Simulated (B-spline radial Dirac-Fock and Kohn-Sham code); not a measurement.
Elastic scattering of 100 keV electrons by atomic tennessine

The computed values come from an atomic code on a B-spline grid: relativistic (Dirac) partial waves in the static field of the Dirac-Fock atom with Furness-McCarthy exchange, without polarisation or absorption potentials.

| θ (°) | dσ/dΩ (Å²/sr) | Sherman function |
| --- | --- | --- |
| 0 | 329 | 0.000 |
| 1 | 75.9 | 0.000 |
| 2 | 16.2 | 0.000 |
| 3 | 5.25 | 0.000 |
| 5 | 1.10 | 0.001 |
| 7 | 0.384 | 0.001 |
| 10 | 0.123 | 0.001 |
| 15 | 0.0332 | -0.003 |
| 20 | 0.0132 | -0.011 |
| 25 | 0.00617 | -0.017 |
| 30 | 0.00321 | -0.014 |
| 40 | 0.00109 | 0.048 |
| 50 | 0.000468 | 0.182 |
| 60 | 0.000255 | 0.287 |
| 70 | 0.000174 | 0.234 |
| 80 | 0.000138 | 0.024 |
| 90 | 0.000121 | -0.248 |
| 100 | 0.000111 | -0.495 |
| 110 | 0.000105 | -0.670 |
| 120 | 0.000102 | -0.757 |
| 130 | 0.000101 | -0.756 |
| 140 | 0.000101 | -0.683 |
| 150 | 0.000101 | -0.554 |
| 160 | 0.000101 | -0.388 |
| 170 | 0.000102 | -0.199 |
| 180 | 0.000102 | 0.000 |

The total elastic cross section is 0.365 Å², the first transport cross section 0.00278 Å² and the second, weighted with (3/2) sin²θ, 0.00540 Å². The mean deflection is ⟨1 − cos θ⟩ = 0.00763, and 0.18 % of the collisions scatter beyond 90°.

On this grid of angles the cross section has a minimum near 140°.
